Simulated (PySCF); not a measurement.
F₂GaH₄N, neutral, multiplicity 1. Atoms are numbered in the order given.

```xyz
8

Ga     0.2612     0.3453     0.0000
H      0.5185     1.8775     0.0000
F      0.5657    -0.6142     1.4642
F      0.5657    -0.6142    -1.4642
N     -1.7821    -0.1124     0.0000
H     -2.4638     0.6467     0.0000
H     -1.9293    -0.6934     0.8287
H     -1.9293    -0.6934    -0.8287
```

The structure is a stationary point at ωB97X-D3(BJ)/def2-SVP.

All values below come from PBE/pcSseg-1 run with PySCF.

GIAO shieldings, no solvent; atoms alike by connectivity are averaged. δ = σ(ref) − σ: ¹H against TMS (σ = 31.49 ppm); ¹⁹F against CFCl3 (σ = 133.6 ppm); ¹⁵N against NH3 (σ = 267.0 ppm), references at their B3LYP-D3(BJ)/def2-TZVP geometries, non-relativistic.

| nucleus | atoms | count | δ (ppm) |
|---|---|---|---|
| ¹H | H2 | 1 | 5.12 |
| ¹H | H6, H7, H8 | 3 | 2.20 |
| ¹⁹F | F3, F4 | 2 | -196.0 |
| ¹⁵N | N5 | 1 | 45.6 |
